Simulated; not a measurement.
Reaction (formal exchange of groups at a C–N bond): `OC[NH][GeH3]` + `C#CO` → `OC#CCO` + `[NH2][GeH3]`

Computed with an electronic-structure code on PBE0-D4/def2-TZVP structures; ΔE is electronic, products minus reactants. CCSD(T)/CBS adds triple-zeta CCSD(T) − MP2 to the extrapolated MP2 energy (def2 sets, frozen cores). This one scheme is used for every species. DFT in def2-TZVPP. B3LYP here is the variant with VWN-RPA as its local correlation; programs differ in this. For Ge outer-core shells are correlated without core-valence functions, which leaves a few kJ/mol of doubt a bond. Scalar relativity is left out up to krypton. Each species was taken in one conformer, which may not be the lowest.

```tsv
level	ΔE (kJ/mol)	difference from CCSD(T)/CBS
PBE-D4	-24.6	-6.5
r2SCAN-D4	-22.8	-4.7
PBE0-D4	-24.5	-6.4
B3LYP-D4	-20.6	-2.5
ωB97X-V	-19.1	-1.0
ωB97M-V	-19.3	-1.2
B2PLYP	-22.4	-4.3
PBE	-27.5	-9.4
r2SCAN	-23.5	-5.4
PBE0	-26.9	-8.8
B3LYP	-25.3	-7.2
HF/def2-TZVPP	-22.0	-3.9
MP2/def2-TZVPP	-19.8	-1.7
SCS-MP2/def2-TZVPP	-19.4	-1.3
CCSD/def2-TZVPP	-18.4	-0.3
CCSD(T)/def2-TZVPP	-17.9	0.2
HF/def2-QZVPP	-22.2	-4.1
MP2/def2-QZVPP	-20.0	-1.9
SCS-MP2/def2-QZVPP	-19.8	-1.7
HF/CBS(def2)	-22.2	-4.1
MP2/CBS(def2)	-20.1	-2.0
CCSD/CBS(def2)	-18.7	-0.6
CCSD(T)/CBS	-18.1	0
```

Largest T1 diagnostic among the species: 0.013.

The D4 term adds +4.7 kJ/mol with B3LYP and +2.5 kJ/mol with PBE0; it sums over pairs of atoms, weighted by their polarisabilities, and B3LYP, whose exchange is more repulsive, gets the larger term.

CCSD(T)/CBS has its own doubt, a few kJ/mol and more with outer-core shells, so smaller differences from it don't rank the levels.

Wall times of runs on species here (5 to 11 atoms): PBE-D4/def2-TZVPP single point (4 runs), 0.5 to 2.9 s each; B97M-V/def2-TZVPP single point (3 runs), 1.4 to 11 s each; MP2/def2-QZVPP single point (3 runs), 9 to 33 s each; CCSD(T)/def2-TZVPP single point (4 runs), 2.7 s to 3.1 min each. They ran on 2 to 4 threads of Arm Neoverse V1 or Arm Neoverse V2 (where recorded). Some hosts were shared, so the times are rough. The program was a development build.
